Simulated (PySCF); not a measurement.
**Ionisation energy of Po+ by level of theory**

Po+ [Xe] 4f14 5d10 6s2 6p3 (4S) → Po(2+) [Xe] 4f14 5d10 6s2 6p2 (3P), as a difference of total energies. All numbers are calculated (PySCF 2.14, the spin-free X2C one-electron Hamiltonian (Gaussian nucleus), in aug-cc-pVTZ-DK3 (9s8p6d3f, 84 functions)). Correlated levels: valence: [Xe] 4f14 5d10 frozen. The calculations carry no spin-orbit coupling.

```json
{"method": "UHF", "ionisation energy (eV)": "17.498"}
{"method": "LDA", "ionisation energy (eV)": "18.066"}
{"method": "PBE", "ionisation energy (eV)": "17.849"}
{"method": "PBE0", "ionisation energy (eV)": "17.957"}
{"method": "r2SCAN", "ionisation energy (eV)": "18.079"}
{"method": "TPSS", "ionisation energy (eV)": "17.827"}
{"method": "B3LYP", "ionisation energy (eV)": "17.875"}
{"method": "MP2 (valence)", "ionisation energy (eV)": "17.851"}
{"method": "SCS-MP2 (valence)", "ionisation energy (eV)": "17.741"}
```

Problem. How much does correlation contribute at MP2 (valence)?

Solution. 17.851 − (17.498) = 0.353 eV, measured against UHF.

Spin-orbit coupling is strong in these open shells (close to jj coupling). The scalar numbers leave it out and a first-order estimate fails, so it can dominate the gap to the real levels.

Errors of the correlated levels include the incompleteness of this basis and the frozen core.

For comparison: 19.3 ± 1.7 eV (semi-empirical (NIST evaluation); NIST Atomic Spectra Database, ionization energies).
